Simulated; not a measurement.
A set of 12 reactions (redistribution), with CCSD(T)/CBS values in kJ/mol:

| reaction | ΔE |
| --- | --- |
| `CC[Si]SC` + `[SiH3][O][Mg][Cl]` → `CC[Si]O[SiH3]` + `C[S][Mg][Cl]` | 11.3 |
| `N[SiH2]BF` + `FCC=[Se]` → `FBCF` + `N[SiH2]C=[Se]` | -64.3 |
| `[NH2][Y]([NH2])[NH2]` + `OBS` → `[NH2][Y]([NH2])[OH]` + `NBS` | -73.7 |
| `[SiH3][GeH2][Cl]` + `CCSS[SiH3]` → `[SiH3]SS[SiH3]` + `C[CH2][GeH2][Cl]` | -65.4 |
| `[OH][Sc]([OH])[F]` + `COB(N)OC` → `[NH2][Sc]([OH])[F]` + `COB(O)OC` | 35.6 |
| `[OH][Ti]([OH])([OH])[OH]` + `N[SiH](N)F` → `[NH2][Ti]([OH])([OH])[OH]` + `N[SiH](O)F` | 10.4 |
| `[CH3][Sc]([CH3])[OH]` + `[CH3][Al]([SH])[Cl]` → `[CH3][Sc]([CH3])[CH3]` + `[OH][Al]([SH])[Cl]` | 74.7 |
| `[NH2][Y]([OH])[F]` + `N[SiH2][GeH3]` → `[NH2][Y]([NH2])[F]` + `O[SiH2][GeH3]` | 39.1 |
| `[F][SnH]([SiH3])[Cl]` + `OCBF` → `[F][SnH]([F])[SiH3]` + `OCBCl` | 77.7 |
| `C[SiH2]N(C)C` + `OC([SiH3])BF` → `CN(C)[SiH2]O` + `CC([SiH3])BF` | -178.0 |
| `[AlH2][SiH2][GeH3]` + `NC[SeH]` → `NC[SiH2][GeH3]` + `[AlH2][SeH]` | -148.6 |
| `C[CH2][Zn][F]` + `C[O][In]([NH2])[NH2]` → `C[CH2][Zn][NH2]` + `C[O][In]([NH2])[F]` | 19.0 |

Computed with an electronic-structure code on PBE0-D4/def2-TZVP structures; ΔE is electronic, products minus reactants. CCSD(T)/CBS adds triple-zeta CCSD(T) − MP2 to the extrapolated MP2 energy (def2 sets, frozen cores). This one scheme is used for every species. DFT in def2-TZVPP. B3LYP here is the variant with VWN-RPA as its local correlation; programs differ in this. Elements past krypton have def2 core potentials. For Ge, In, Mg, Sc, Se, Sn, Ti, Y outer-core shells are correlated without core-valence functions, which leaves a few kJ/mol of doubt a bond. Scalar relativity is left out up to krypton. Each species was taken in one conformer, which may not be the lowest.

Problem. Give the mean, mean absolute and largest difference (level minus CCSD(T)/CBS, kJ/mol) for: PBE-D4, r2SCAN-D4, PBE0-D4, B3LYP-D4, ωB97X-V, r2SCAN, B3LYP, MP2/def2-TZVPP, SCS-MP2/def2-TZVPP, CCSD/def2-TZVPP, CCSD(T)/def2-TZVPP, HF/def2-QZVPP, MP2/def2-QZVPP, HF/CBS(def2). (Estimate.)

Solution. The calculation gave: 
| level | mean | mean absolute | largest |
| --- | --- | --- | --- |
| PBE-D4 | 4.7 | 7.8 | 20.5 |
| r2SCAN-D4 | 1.5 | 4.3 | 9.6 |
| PBE0-D4 | 3.3 | 4.8 | 12.8 |
| B3LYP-D4 | 1.4 | 3.7 | 10.0 |
| ωB97X-V | 1.5 | 4.6 | -10.1 |
| r2SCAN | 1.6 | 4.4 | 9.5 |
| B3LYP | 1.6 | 4.9 | 9.9 |
| MP2/def2-TZVPP | -1.1 | 3.0 | -7.8 |
| SCS-MP2/def2-TZVPP | -0.8 | 2.2 | 5.2 |
| CCSD/def2-TZVPP | 0.3 | 2.7 | -8.5 |
| CCSD(T)/def2-TZVPP | 0.6 | 2.6 | 4.9 |
| HF/def2-QZVPP | -1.4 | 5.9 | -24.2 |
| MP2/def2-QZVPP | -1.5 | 3.6 | -8.9 |
| HF/CBS(def2) | -1.4 | 5.9 | -24.0 |

The largest T1 diagnostic in the set is 0.024, for `[NH2][Ti]([OH])([OH])[OH]` (customary mark 0.02).

CCSD(T)/CBS is a level of theory with its own doubt, and the functionals carry their triple-zeta basis error, so these figures describe this set and don't rank the functionals.

Wall-clock times of runs on species here (5 to 16 atoms): PBE-D4/def2-TZVPP single point (48 runs), 0.85 to 12 s each on 2 to 8 threads, plus one NVIDIA H100 GPU for one of the runs; B3LYP-D4/def2-TZVPP single point (48 runs), 1.1 to 19 s each on 2 to 8 threads, plus one NVIDIA H100 GPU for one of the runs; wB97X-V/def2-TZVPP single point (48 runs), 2.2 to 22 s each on 2 to 8 threads, plus one NVIDIA H100 GPU for one of the runs; CCSD(T)/def2-QZVPP single point (4 runs), 6.5 to 13 s each on one NVIDIA H100 GPU, with 2 threads; PBE0-D4/def2-TZVP relaxation (48 runs), 6 s to 1.9 min each on 2 to 8 threads, plus one NVIDIA H100 GPU for 2 of the runs; PBE0-D4/def2-TZVP vibrational analysis (43 runs), 20 s to 9.5 min each on 2 to 8 threads, plus one NVIDIA H100 GPU for 2 of the runs. They ran on various AMD EPYC, Arm Neoverse and Intel Xeon processors (where recorded). Some hosts and some GPUs were shared with other jobs. The program was a development build.
